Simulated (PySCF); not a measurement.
Positional isomers: quinoline silyl+boryl. Isolated molecules, 0 K electronic values unless said otherwise. One relaxed conformer stands for each flexible species; it need not be the lowest. Strings in code marks are SMILES.

These are PySCF with PBE-D3(BJ)/def2-TZVP // PBE-D3(BJ)/def2-SVP values and carry that method's errors. Excitations are Tamm–Dancoff values on a coarser integration grid. The basis has no diffuse functions, so Rydberg states are missing or too high.

| species | S1 excitation (TDA) (eV) | T1 excitation (TDA) (eV) | HOMO (eV) |
|---|---|---|---|
| `Bc1c([SiH3])ccc2cccnc12` | 2.57 | 2.46 | [?] |
| `Bc1c([SiH3])ccc2ncccc12` | 2.67 | [?] | -6.14 |
| `Bc1cc([SiH3])c2ccccc2n1` | 2.57 | 2.17 | [?] |
| `c12c(cccn2)c(cc(c1)B)[SiH3]` | 2.88 | [?] | [?] |
| `Bc1cc([SiH3])c2ncccc2c1` | 2.98 | 2.61 | -6.31 |
| `c12cc([SiH3])cc(c1nccc2)B` | 2.72 | [?] | -5.95 |
| `Bc1cc([SiH3])cc2ncccc12` | 2.80 | 2.63 | -6.13 |
| `c1cc(c2c(cccn2)c1B)[SiH3]` | 2.82 | 2.57 | -6.24 |

Question: Complete the blanks.

Answer: 
- `Bc1c([SiH3])ccc2cccnc12`, HOMO (eV): -5.92
- `Bc1c([SiH3])ccc2ncccc12`, T1 excitation (TDA) (eV): 2.49
- `Bc1cc([SiH3])c2ccccc2n1`, HOMO (eV): -5.90
- `c12c(cccn2)c(cc(c1)B)[SiH3]`, T1 excitation (TDA) (eV): 2.60
- `c12c(cccn2)c(cc(c1)B)[SiH3]`, HOMO (eV): -6.20
- `c12cc([SiH3])cc(c1nccc2)B`, T1 excitation (TDA) (eV): 2.60
